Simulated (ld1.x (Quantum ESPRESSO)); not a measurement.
Cutoff test, actinium (Ac), TM

Ac (Z = 89), norm-conserving Troullier–Martins (Kleinman–Bylander form), made with ld1.x (Quantum ESPRESSO) 7.5 (PBE, scalar-relativistic). Core [Xe] 4f14 5d10, reference 6s2 6p6 6d1 7s2 7p0. Waves: 6s (bound): rc 1.70 bohr; 6p (bound): rc 2.80 bohr; 6d (bound): rc 4.20 bohr; 5f channel at -0.1 Ry: rc 4.35 bohr. Local part: all-electron potential smoothed inside 2.10 bohr (lloc = -2). Core correction: Bessel-smoothed model core inside 1.65 bohr.

Occupied shells without a wave of their own: 7s. They enter only through the test configuration that unscreens the potential, and ld1.x also counts them in the model core charge.

The pseudo-atom Hamiltonian at the reference potential is diagonalised in spherical Bessel functions j_l(qr) that vanish at 20 bohr, with q² up to the cutoff. All-electron valence levels (Ry): 6s -2.9832, 7s -0.2899, 6p -1.4789, 7p -0.0871, 6d -0.1655.

Task: How do the lowest levels (Ry) of each channel move with the cutoff, and are there ghosts?

Result:

```csv
cutoff (Ry),s #1,s #2,p #1,p #2,p #3,d #1,d #2,f #1,Σ f·Δε (mRy)
8,-2.6220,-0.2244,-1.4739,-0.0892,0.0479,-0.1650,0.0451,0.0872,871.2
12,-2.8714,-0.2624,-1.4756,-0.0895,0.0478,-0.1655,0.0450,0.0774,285.6
15,-2.9262,-0.2726,-1.4781,-0.0896,0.0478,-0.1655,0.0450,0.0254,140.6
21,-2.9532,-0.2786,-1.4787,-0.0896,0.0478,-0.1655,0.0450,0.0067,70.6
30,-2.9612,-0.2797,-1.4788,-0.0896,0.0477,-0.1655,0.0450,0.0059,51.8
40,-2.9788,-0.2828,-1.4789,-0.0896,0.0477,-0.1655,0.0450,0.0058,10.4
45,-2.9810,-0.2832,-1.4789,-0.0896,0.0477,-0.1655,0.0450,0.0058,5.1
55,-2.9819,-0.2833,-1.4789,-0.0896,0.0477,-0.1655,0.0450,0.0058,3.0
70,-2.9825,-0.2835,-1.4789,-0.0896,0.0477,-0.1655,0.0450,0.0058,1.5
80,-2.9829,-0.2835,-1.4789,-0.0896,0.0477,-0.1655,0.0450,0.0058,0.6
100,-2.9831,-0.2836,-1.4789,-0.0896,0.0477,-0.1655,0.0450,0.0058,0.1
400,-2.9832,-0.2836,-1.4789,-0.0896,0.0477,-0.1655,0.0450,0.0058,0.0
```

Result: no extra level below or beside the all-electron valence levels (s, p, d, f tested); 10 mRy is reached at 45 Ry and 1 mRy at 80 Ry.

ld1.x takes every shell without a wave as core, so the model core holds the 7s electrons as well and exchange and correlation see them twice. This cancels in the reference configuration, but the file is broken for other ones, and its errors say nothing about a proper core correction. Its largest configuration-test error is -383 meV.

Run time: the run behind this took 1.9 s of wall time on one thread (processor not recorded).
